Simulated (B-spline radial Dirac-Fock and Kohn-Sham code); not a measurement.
# X-ray emission lines of Pa⁷²⁺

System: Pa⁷²⁺ in the configuration [Ar] 3d1.

The run's input, task.json:

```json
{"items": [{
  "Z": 91,
  "q": 72,
  "cfg": [[1, 0, 2], [2, 0, 2], [2, 1, 6], [3, 0, 2], [3, 1, 6], [3, 2, 1]],
  "A": 231,
  "rrms": 5.6995,
  "do": ["binding"]
}]}
```

Command: `python xray_run.py task.json out`

Calculated with a B-spline atomic structure program, using Dirac-Fock energy differences between relaxed states, corrected for Breit and QED terms. A line energy is the difference of two single-hole energies; the list is a selection of electric-dipole transitions between resolved j subshells. The model has no electron correlation.

```
 line  energy (eV)  wavelength (Å)
 K-M3     109417.9         0.11331
 K-M2     108461.2         0.11431
 K-L3      96061.8         0.12907
 K-L2      92421.3         0.13415
L1-M3      17741.8         0.69883
L1-M2      16785.0         0.73866
L2-M1      15734.4         0.78798
L3-M1      12093.8          1.0252
```
